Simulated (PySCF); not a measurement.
Level of theory: PBE-D3(BJ)/def2-TZVP in PySCF 2.14.0. All species are isolated molecules in the gas phase. 

Reference species (SMILES): `C#CC#N` (neutral, multiplicity 1).

```
Item           Result
-------------  ------
dipole moment  3.79 D
```

Changed species: `CSC#N` (whole molecule; the reference has whole molecule).

Problem. Give the shifts of the dipole moment.

Solution. the dipole moment increases by 0.45 D, to 4.24 D.
